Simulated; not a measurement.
C3H6SeSi can be A, `[Se]=C1C[SiH2]C1`, or B, `CC1=C([SiH3])[Se]1`.

Program: an electronic-structure code. Geometries: PBE0-D4/def2-TZVP. ΔE: electronic, gas phase. CCSD(T)/CBS is the MP2 limit (def2-TZVPP, def2-QZVPP) plus CCSD(T) − MP2 in def2-TZVPP, frozen cores. Functionals use def2-TZVPP. B3LYP here is the variant with VWN-RPA as its local correlation; programs differ in this. For Se outer-core shells are correlated without core-valence functions, which leaves a few kJ/mol of doubt a bond. Scalar relativity is left out up to krypton.

Which isomer does CCSD(T)/CBS put lower? Give the gap. (An estimate is asked.)

Computed: A, by 84.1 kJ/mol.

Give E(B) − E(A) in kJ/mol with MP2/def2-TZVPP, r2SCAN-D4, CCSD(T)/def2-TZVPP, B3LYP-D4, PBE0-D4, CCSD/def2-TZVPP, B3LYP. (An estimate is asked.)

Computed: MP2/def2-TZVPP 81.2, r2SCAN-D4 90.6, CCSD(T)/def2-TZVPP 83.1, B3LYP-D4 73.1, PBE0-D4 92.6, CCSD/def2-TZVPP 81.0, B3LYP 69.7. None reverses the order clearly.

Largest T1 diagnostic: 0.016.

In def2-TZVPP, CCSD(T) changes the Hartree–Fock value by +21.1 kJ/mol (the triples alone add +2.0 kJ/mol) and MP2 changes it by +19.2 kJ/mol. The D4 term adds +3.4 kJ/mol with B3LYP and +1.4 kJ/mol with PBE0; it sums over pairs of atoms, weighted by their polarisabilities, and B3LYP, whose exchange is more repulsive, gets the larger term.

Wall-clock times of runs on species here (11 atoms): PBE0-D4/def2-TZVPP single point (2 runs), 3.1 to 4.9 s each; B3LYP-D4/def2-TZVPP single point (2 runs), 4.8 to 8 s each; MP2/def2-QZVPP single point (2 runs), 27 to 47 s each; CCSD(T)/def2-TZVPP single point (2 runs), 2.5 to 5.3 min each. They ran on 4 threads of Arm Neoverse V1 or Intel Xeon Platinum 8488C. The hosts were shared with other jobs. The program was a development build.
